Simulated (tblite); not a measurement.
Species: C4H14NPSi.
Structure used (GFN2-xTB), in Å, numbered top down from 1:
```xyz
21
C4H14NPSi angstrom
C     -3.093    0.438   -0.239
C     -1.743   -0.247   -0.076
C     -0.653    0.750    0.321
N      0.657    0.161    0.467
C      0.850   -0.560    1.702
Si     1.623   -0.087   -0.928
P      3.598   -0.872   -0.222
H     -3.854   -0.282   -0.529
H     -3.399    0.903    0.696
H     -3.039    1.210   -1.003
H     -1.820   -1.025    0.685
H     -1.449   -0.723   -1.013
H     -0.927    1.232    1.266
H     -0.588    1.524   -0.448
H      0.645    0.101    2.550
H      1.885   -0.897    1.766
H      0.199   -1.436    1.783
H      1.692    1.218   -1.598
H      1.146   -1.082   -1.911
H      4.224   -0.632   -1.427
H      4.037    0.324    0.312
```

Computed values, GFN2-xTB/tblite, gas phase, harmonic and unscaled. Errors from tens to a few hundred cm⁻¹ against measured bands are possible. Modes of hydrogen on phosphorus and silicon can be 10 to 20 % off. One conformer, not necessarily the lowest.

Harmonic wavenumbers (cm⁻¹): 40.6, 59.0, 70.5, 124.5, 135.6, 151.3, 197.3, 224.9, 256.3, 309.8, 381.0, 452.8, 468.8, 500.4, 578.3, 673.9, 693.3, 706.4, 767.8, 785.3, 812.6, 902.6, 930.7, 1042.6, 1091.0, 1092.2, 1105.7, 1114.9, 1148.0, 1203.2, 1228.9, 1266.7, 1299.8, 1328.9, 1361.7, 1414.1, 1421.4, 1472.2, 1479.7, 1491.8, 1501.1, 1502.6, 1505.2, 2110.1, 2192.2, 2324.3, 2413.7, 2915.8, 2918.6, 2952.3, 2964.6, 2982.4, 2993.0, 2993.7, 3032.5, 3035.7, 3041.4.

A = 4310, B = 731.0, C = 668.3 MHz; mass 135.063 u (most abundant isotopes); point group C1, symmetry number 1.

Task: What is the zero-point energy?

Result: ½Σν̃ = 37583 cm⁻¹ = 449.59 kJ/mol.

Task: Entropy at 200 K, 1 bar (ideal gas, RRHO, classical rotation)?

Result: Translation 161.74, rotation 118.09, vibration 101.82: S = 381.6 J/(mol K).

Task: And Cp and H(200 K) − H(0)?

Result: Cp = 133.61 J/(mol K), of which vibrations give 100.35 (their classical limit is 57 R = 473.9); H(200 K) − H(0) = 17.42 kJ/mol without the zero-point energy, 10.77 from vibrations.

Task: Blend soft modes into free rotors: weight 1/[1 + (100 cm⁻¹/ν̃)⁴] for the oscillator and the rest for a rotor with moment μB/(μ + B), μ = h/(8π²ν), B = 10⁻⁴⁴ kg m². What vibrational entropy results?

Result: 93.19 J/(mol K) in place of 101.82, which changes −T·S at 200 K by +1.73 kJ/mol.

Task: Which modes carry the vibrational entropy at 200 K?

Result: 40.6 cm⁻¹: 18.58; 59.0 cm⁻¹: 15.50; 70.5 cm⁻¹: 14.05; 124.5 cm⁻¹: 9.50; 135.6 cm⁻¹: 8.84; 151.3 cm⁻¹: 8.01 J/(mol K); the other 51 give 27.34 together.

Task: How do the functions run with temperature in this model?

Result: 
| T (K) | S (J/(mol K)) | Cp (J/(mol K)) | H − H(0) (kJ/mol) | G − H(0) (kJ/mol) | ln q(vib) |
| --- | --- | --- | --- | --- | --- |
| 100 | 305.3 | 90.7 | 6.16 | -24.37 | 2.43 |
| 300 | 443.9 | 176.6 | 32.92 | -100.25 | 8.91 |
| 500 | 553.5 | 256.4 | 76.53 | -200.24 | 14.85 |
| 800 | 693.6 | 339.6 | 166.91 | -387.98 | 23.13 |
| 1000 | 773.6 | 376.9 | 238.75 | -534.86 | 28.24 |

q(vib) and H(0) count from the zero-point level.

Task: What must be added to the electronic energy to get the Gibbs energy at 200 K and 1 bar?

Result: ZPE + [H(200 K) − H(0)] − T·S = 449.59 + 17.42 − 76.33 = 390.68 kJ/mol.

Hindered rotation and anharmonicity are outside this model. Other conformers, if any are populated, would add a mixing term that is left out. The structure is chiral; the term R ln 2 for an equal mix with its mirror image is left out.

Cost: the GFN2-xTB harmonic vibrations run behind this (21 atoms in its input) took 0.75 s of wall time on one thread of Arm Neoverse V2. The host was shared with other jobs, which can slow a run.
